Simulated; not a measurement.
Reactions of Al$_{2}$FH$_{7}$Si$_{2}$, SMILES `[F][AlH][SiH2][SiH2][AlH2]`.

Isolated molecules relaxed with PBE0-D4/def2-TZVP; ΔE leaves out vibrations. CCSD(T)/CBS adds triple-zeta CCSD(T) − MP2 to the extrapolated MP2 energy (def2 sets, frozen cores). This one scheme is used for every species, atoms too. Functionals use def2-TZVPP. No spin–orbit coupling; open shells (•) take unrestricted orbitals. Spin–orbit coupling would lower the free atoms: a little for Al, F, Si. Each species was taken in one conformer, which may not be the lowest. Close contacts that the SMILES don't draw, and that count in the energies: Al···F 1.96 Å in `[F][AlH][SiH2][SiH2][AlH2]`; H···Al 2.01 Å in `[AlH2][SiH2][SiH2][SiH3]`.

```json
{"reaction": "`[F][AlH][SiH2][SiH2][AlH2]` → 2 Al• + F• + 7 H• + 2 Si•", "ωB97X-V (kJ/mol)": "3500", "PBE0-D4 (kJ/mol)": "3411"}
{"reaction": "`[F][AlH][SiH2][SiH2][AlH2]` + CH₄ → `C[SiH2][AlH][F]` + `[AlH2][SiH3]`", "ωB97X-V (kJ/mol)": "88", "PBE0-D4 (kJ/mol)": "101"}
{"reaction": "`[F][AlH][SiH2][SiH2][AlH2]` + `[CH3][AlH][SiH3]` → `[AlH2][SiH2][SiH2][SiH3]` + `[CH3][AlH][AlH][F]`", "ωB97X-V (kJ/mol)": "55", "PBE0-D4 (kJ/mol)": "51"}
{"reaction": "`[F][AlH][SiH2][SiH2][AlH2]` + HCl → `[F][AlH][SiH2]Cl` + `[AlH2][SiH3]`", "ωB97X-V (kJ/mol)": "-14", "PBE0-D4 (kJ/mol)": "1"}
{"reaction": "`[F][AlH][SiH2][SiH2][AlH2]` + `C=C(O)[SiH3]` → `C=C([SiH3])[O][AlH][F]` + `[AlH2][SiH2][SiH3]`", "ωB97X-V (kJ/mol)": "-68", "PBE0-D4 (kJ/mol)": "-52"}
{"reaction": "`[F][AlH][SiH2][SiH2][AlH2]` + `[CH3][AlH][CH]=O` → `[CH3][AlH][AlH][F]` + `O=C[SiH2][SiH2][AlH2]`", "ωB97X-V (kJ/mol)": "68", "PBE0-D4 (kJ/mol)": "66"}
{"reaction": "`[F][AlH][SiH2][SiH2][AlH2]` + dimethylamine → `C[N](C)[AlH][F]` + `[AlH2][SiH2][SiH3]`", "ωB97X-V (kJ/mol)": "-25", "PBE0-D4 (kJ/mol)": "-12"}
{"reaction": "`[F][AlH][SiH2][SiH2][AlH2]` + `CB(O)F` → `CB(F)[SiH2][AlH2]` + `O[SiH2][AlH][F]`", "ωB97X-V (kJ/mol)": "168", "PBE0-D4 (kJ/mol)": "179"}
{"reaction": "`[F][AlH][SiH2][SiH2][AlH2]` + silanol → `[F][AlH][O][SiH3]` + `[AlH2][SiH2][SiH3]`", "ωB97X-V (kJ/mol)": "-96", "PBE0-D4 (kJ/mol)": "-79"}
{"reaction": "`[F][AlH][SiH2][SiH2][AlH2]` + `CN[SiH3]` → `C[NH][AlH][F]` + `[AlH2][SiH2][SiH2][SiH3]`", "ωB97X-V (kJ/mol)": "0", "PBE0-D4 (kJ/mol)": "-6"}
```

Q: Give the CCSD(T)/CBS values in the same order. (Estimate.)

A: Computed: 3480, 93, 56, -9, -68, 70, -26, 171, -96, -1 kJ/mol.

Largest T1 diagnostic: 0.018, for Al•.

Wall times of runs on species here (2 to 13 atoms): PBE0-D4/def2-TZVPP single point (23 runs), 0.2 to 5.5 s each on 2 to 4 threads; wB97X-V/def2-TZVPP single point (23 runs), 0.6 to 13 s each on 2 to 4 threads; PBE0-D4/def2-TZVP relaxation (23 runs), 0.65 s to 5.3 min each on 2 to 4 threads; CCSD(T)/def2-TZVPP single point (23 runs), 0.25 s to 5.6 min each on 2 to 4 threads, plus one NVIDIA H100 GPU for one of the runs; PBE0-D4/def2-TZVP vibrational analysis (20 runs), 1.5 s to 4 min each on 2 to 4 threads. They ran on various AMD EPYC, Arm Neoverse and Intel Xeon processors (where recorded). Some hosts and some GPUs were shared, and the program was a development build.
